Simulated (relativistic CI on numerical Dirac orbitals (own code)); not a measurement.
## One change at a time: Es42+

Base calculation: Dirac-Coulomb-Breit CI, separate exchange-only KLI orbitals for each configuration, QED by a radiative potential, unscaled Slater integrals.

Configuration list (outside the closed core [Ar] 3d10): 4s²4p⁶4d¹⁰4f¹¹, 4s²4p⁶4d⁹4f¹², 4s²4p⁶4d¹⁰4f¹⁰5s, 4s²4p⁶4d⁸4f¹³, 4s²4p⁶4d¹⁰4f⁹5s², 4s²4p⁶4d¹⁰4f¹⁰5p, 4s²4p⁵4d¹⁰4f¹², 4s²4p⁶4d¹⁰4f⁹5s5p, 4s²4p⁶4d¹⁰4f¹⁰5d, 4s²4p⁶4d⁹4f¹¹5s, 4s²4p⁶4d¹⁰4f⁹5p², 4s²4p⁶4d⁹4f¹⁰5s², 4s²4p⁴4d¹⁰4f¹³, 4s4p⁶4d¹⁰4f¹², 4s²4p⁵4d⁹4f¹³, 4s²4p⁶4d¹⁰4f¹⁰6s, 4p⁶4d¹⁰4f¹³, 4s4p⁶4d⁹4f¹³, 4s4p⁶4d¹⁰4f¹¹5s, 4s4p⁵4d¹⁰4f¹³, 4p⁶4d¹⁰4f¹²5s, 4p⁶4d¹⁰4f¹²5p. Levels of other configurations are missing.

Variants: (1) valence Slater integrals scaled by 0.9; (2) configuration mixing switched off; (3) one mean potential for all configurations. Shifts of the energy above 4s²4p⁶4d¹⁰4f¹¹ ⁴I°15/2, in cm⁻¹, for the lowest level and the first level of each name with at least 55 % of one term (blank where a level changes its place among those of its configuration and J or its character, or is not in the variant):

```
                  Level     Base    Δ(1)   Δ(2)  Δ(3)
 4s²4p⁶4d¹⁰4f¹¹ ⁴I°15/2        0       0      0     0
  4s²4p⁶4d¹⁰4f¹¹ ²D°5/2   111616   -9731  +6073  +202
 4s²4p⁶4d¹⁰4f¹¹ ⁴I°13/2   139934   +1033   -103  -306
  4s²4p⁶4d¹⁰4f¹¹ ⁴F°7/2   190751   -3745  +2858  -195
 4s²4p⁶4d¹⁰4f¹¹ ²K°15/2   199698   -5672    +80  -182
  4s²4p⁶4d¹⁰4f¹¹ ⁴G°9/2   214685   -5818  +2945  -168
  4s²4p⁶4d¹⁰4f¹¹ ²P°1/2   232228   -7308  +6882  -117
 4s²4p⁶4d¹⁰4f¹¹ ²I°13/2   239753   -8848  +1718  -132
 4s²4p⁶4d¹⁰4f¹¹ ²L°17/2   255861  -11290   -832  -104
  4s²4p⁶4d¹⁰4f¹¹ ⁴D°7/2   257024   -9474  +4399  -105
 4s²4p⁶4d¹⁰4f¹¹ ⁴I°11/2   302133    -490  +1012  -553
  4s²4p⁶4d¹⁰4f¹¹ ²G°7/2   332763  -14832  +4003  -106
 4s²4p⁶4d¹⁰4f¹¹ ²K°13/2   366490   -7169  +1099  -445
 4s²4p⁶4d¹⁰4f¹¹ ²L°15/2   394873  -10084   -581  -411
  4s²4p⁶4d¹⁰4f¹¹ ⁴D°1/2   405972   -9787  +5292  -380
  4s²4p⁶4d¹⁰4f¹¹ ²F°5/2   421660          +8516  +112
4s²4p⁶4d¹⁰4f¹⁰5s ⁶I17/2  2467863   +4592  -1050  -236
4s²4p⁶4d¹⁰4f¹⁰5s ⁶I15/2  2611837   +5464  -1025  +578
```

At this charge energies of transitions that change n are usually good to better than 1 %, and those within a shell (Δn = 0) to a few per cent.

Ionisation energy from the two ground configurations alone: base 2044.45 eV; valence Slater integrals scaled by 0.9 2044.89 eV. The NIST ASD value (theoretical) is 1950 eV. The gap of more than 2 % comes from missing correlation, or from a tabulated value that is itself an estimate.

LS names give the leading component of a level, which can be under half, so a name can repeat, a term be missing and a line seem to break the LS rules.

Time and hardware: 4 timed runs behind this took 18 to 19 s of wall time each, on one thread (processor not recorded).
